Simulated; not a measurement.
Bi XXXIII, 51 electrons, occupied as [Kr] 4d10 4f5 (the NIST ground configuration). Calculated with a radial shooting solver on a logarithmic mesh with Libxc functionals: Dirac Kohn-Sham, exchange-only B88, spin-unpolarised, spherical densities, finite nucleus; open shells are shared between the two j in proportion to 2j + 1; Fermi nuclear charge, rms radius 5.5211 fm.

Normalised radial functions P(r) = r R(r) (large component), r in bohr:

| r | 4s1/2 | 4f5/2 |
|---|---|---|
| 0.002048 | 0.3567 | 0.0000 |
| 0.002309 | 0.3819 | 0.0000 |
| 0.002603 | 0.4074 | 0.0000 |
| 0.002935 | 0.4326 | 0.0000 |
| 0.003309 | 0.4570 | 0.0000 |
| 0.003731 | 0.4800 | 0.0000 |
| 0.00424 | 0.5018 | 0.0000 |
| 0.004781 | 0.5188 | 0.0000 |
| 0.00539 | 0.5310 | 0.0000 |
| 0.006078 | 0.5371 | 0.0000 |
| 0.006853 | 0.5354 | 0.0001 |
| 0.007726 | 0.5241 | 0.0001 |
| 0.008711 | 0.5013 | 0.0002 |
| 0.009901 | 0.4621 | 0.0003 |
| 0.01116 | 0.4094 | 0.0004 |
| 0.01259 | 0.3396 | 0.0006 |
| 0.01419 | 0.2518 | 0.0009 |
| 0.016 | 0.1456 | 0.0014 |
| 0.01804 | 0.0221 | 0.0022 |
| 0.0205 | -0.1259 | 0.0034 |
| 0.02312 | -0.2748 | 0.0051 |
| 0.02607 | -0.4265 | 0.0077 |
| 0.02939 | -0.5709 | 0.0115 |
| 0.03314 | -0.6959 | 0.0170 |
| 0.03736 | -0.7867 | 0.0251 |
| 0.04246 | -0.8284 | 0.0375 |
| 0.04788 | -0.8000 | 0.0543 |
| 0.05398 | -0.6943 | 0.0778 |
| 0.06086 | -0.5062 | 0.1101 |
| 0.06862 | -0.2401 | 0.1539 |
| 0.07737 | 0.0865 | 0.2121 |
| 0.08794 | 0.4660 | 0.2936 |
| 0.09915 | 0.8029 | 0.3912 |
| 0.1118 | 1.0654 | 0.5117 |
| 0.126 | 1.1975 | 0.6555 |
| 0.1421 | 1.1537 | 0.8211 |
| 0.1602 | 0.9111 | 1.0034 |
| 0.1807 | 0.4807 | 1.1937 |
| 0.2053 | -0.1296 | 1.3911 |
| 0.2315 | -0.7556 | 1.5536 |
| 0.261 | -1.3302 | 1.6762 |
| 0.2943 | -1.7577 | 1.7417 |
| 0.3318 | -1.9721 | 1.7366 |
| 0.3741 | -1.9548 | 1.6551 |
| 0.4252 | -1.7191 | 1.4891 |
| 0.4794 | -1.3700 | 1.2748 |
| 0.5406 | -0.9839 | 1.0268 |
| 0.6095 | -0.6336 | 0.7723 |
| 0.6872 | -0.3630 | 0.5375 |
| 0.7748 | -0.1830 | 0.3425 |
| 0.8806 | -0.0754 | 0.1895 |
| 0.9929 | -0.0279 | 0.0967 |
| 1.119 | -0.0087 | 0.0432 |
| 1.262 | -0.0022 | 0.0167 |

4s1/2: eigenvalue -1955.6 eV, 3 radial nodes at r = 0.0184, 0.0751, 0.200 bohr, <r> = 0.362 bohr, 90 % of the charge inside 0.516 bohr. 4f5/2: eigenvalue -1198.3 eV, 0 radial nodes, <r> = 0.368 bohr, 90 % of the charge inside 0.557 bohr.

The run behind this needed 0.1 s on one thread (processor not recorded).
